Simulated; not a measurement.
`CC(O)(Cl)I` + H₂ → `OC(Cl)I` + CH₄ at 500 K and 1 bar (hydrogenolysis of a C–C bond).

Computed with an electronic-structure code on PBE0-D4/def2-TZVP structures; ΔE is electronic, products minus reactants. CCSD(T)/CBS is the MP2 limit (def2-TZVPP, def2-QZVPP) plus CCSD(T) − MP2 in def2-TZVPP, frozen cores. This one scheme is used for every species. def2 core potentials past Kr. For I outer-core shells are correlated without core-valence functions, which leaves a few kJ/mol of doubt a bond. One conformer a species, not always the lowest.

```tsv
species	CCSD(T)/CBS energy (Eh)	H − E (kJ/mol)	S (J/(mol·K))
`CC(O)(Cl)I`	-910.90403	200.8	400.6
H₂	-1.17544	41.0	145.5
`OC(Cl)I`	-871.63413	118.5	360.0
CH₄	-40.46206	135.6	206.8
```

H − E and S are ideal-gas, rigid-rotor, harmonic terms from PBE0-D4/def2-TZVP, for one conformer and one mirror image of each species. For small species the MP2-based limit differs from directly extrapolated CCSD(T) by up to some mEh (0.8 for H₂); such offsets cancel only in part. 1 Eh = 2625.50 kJ/mol, R = 8.31446 J/(mol·K).

Task: By hand: ΔE, ΔH, ΔS and ΔG.

Result: ΔE = (-871.63413) + (-40.46206) − (-910.90403) − (-1.17544) = -0.01672 Eh = -43.9 kJ/mol. Δ(H − E) = 118.5 + 135.6 − 200.8 − 41.0 = 12.3, so ΔH = -31.6 kJ/mol. ΔS = 360.0 + 206.8 − 400.6 − 145.5 = 20.7 J/(mol·K). ΔG = -31.6 − 500 × (20.7)/1000 = -42.0 kJ/mol.

Task: By hand: the equilibrium constant, and the temperature at which ΔG would vanish if ΔH and ΔS stayed fixed.

Result: log₁₀ K = −ΔG/(RT ln 10) = 4.4. ΔH and −TΔS have one sign here, so there is no such temperature.

ΔH outweighs TΔS. A doubt of 5 kJ/mol in ΔE shifts log₁₀ K by 0.5 here. Other conformers and mirror images would add mixing entropy, several J/(mol·K) or more a flexible species. These are equilibria of isolated gas molecules and say nothing of rates. Largest T1 diagnostic: 0.010 (customary marks: 0.02 for closed shells, 0.045 for open ones).

Wall-clock times of runs on species here (2 to 9 atoms): PBE0-D4/def2-TZVPP single point (4 runs), 0.05 to 3.7 s each; PBE0-D4/def2-TZVP relaxation (4 runs), 0.15 to 36 s each; MP2/def2-QZVPP single point (2 runs), 17 to 20 s each; CCSD(T)/def2-TZVPP single point (4 runs), 0.1 s to 1.9 min each. They ran on 2 to 4 threads of Arm Neoverse V1 or Intel Xeon Platinum 8581C (where recorded). Some hosts were shared, so the times are rough. The program was a development build.
